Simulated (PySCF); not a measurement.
# Finite-field polarisability of Si⁺ (silicon, charge +1)

[Ne] 3s2 3p1, 2P determinant. Calculation: PySCF 2.14, in x2c-TZVPPall with one added diffuse shell each of s, p, d type (6s6p4d1f, 51 functions); the spin-free X2C one-electron Hamiltonian (Gaussian nucleus). Frozen: [Ne]. Energy changes in a uniform field (μhartree):

| axis | F (au) | HF | MP2 | CCSD | CCSD(T) |
| --- | --- | --- | --- | --- | --- |
| x | 0.0032 | -97.616 | -94.669 | -93.191 | -93.080 |
| x | 0.0064 | -390.504 | -378.723 | -372.810 | -372.364 |
| y | 0.0031 | -97.679 | -95.286 | -93.122 | -93.046 |
| y | 0.0062 | -390.977 | -381.405 | -372.741 | -372.437 |

By symmetry the remaining axis equals x.

Derive α along x at CCSD(T) from the two fields.

With ΔE = −αF²/2 − γF⁴/24, α = −(16 ΔE(F) − ΔE(2F))/(6F²) = 18.18 bohr³.

And the mean polarisability at each level?

The components xx, yy, zz at CCSD(T) are 18.18, 19.36, 18.18, the third axis being equal by symmetry to one of the two computed. Means: HF 19.48, MP2 18.93, CCSD 18.59, CCSD(T) 18.57 bohr³.
